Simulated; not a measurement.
`COBO[SiH3]`. Charge 0, multiplicity 1.

```xyz
12

C     1.141    0.558   -1.796
O     0.381    0.098   -0.700
B     0.255    0.818    0.440
O    -0.493    0.315    1.451
Si   -1.332   -1.109    1.542
H     1.598    1.529   -1.586
H     1.926   -0.168   -2.016
H     0.492    0.648   -2.669
H     0.793    1.884    0.565
H    -2.361   -1.181    0.474
H    -0.411   -2.267    1.425
H    -1.988   -1.125    2.871
```

(1) List the harmonic frequencies (cm⁻¹, unscaled) at PBE0-D4/def2-TZVP. (Best estimate.)

(2) Is this a minimum?

(3) Give the ideal-gas thermochemistry at 298.15 K and 1 bar (rigid rotor, harmonic oscillator; point group Cs, symmetry number 1).

Results:

(1) The calculation gave: 89, 92, 104, 137, 236, 303, 533, 723, 743, 775, 914, 951, 957, 969, 1019, 1130, 1184, 1190, 1303, 1411, 1490, 1494, 1509, 2234, 2236, 2250, 2602, 3040, 3119, 3125.

(2) Yes, all 30 modes are real.

(3) Zero-point energy 226.5 kJ/mol; H(298) − E = 248.5 kJ/mol; entropy 354.8 J/(mol·K), of which translation 165.0, rotation 110.9, vibration 78.9; G(298) − E = 142.7 kJ/mol. Modes under 100 cm⁻¹ are hindered rotations or soft bends, so the harmonic entropy is rough.

Wall times of runs on this molecule (12 atoms): PBE0-D4/def2-TZVP relaxation, 11 s; PBE0-D4/def2-TZVP vibrational analysis, 66 s. They ran on 4 threads of AMD EPYC 9R45. The hosts were shared, and the program was a development build.
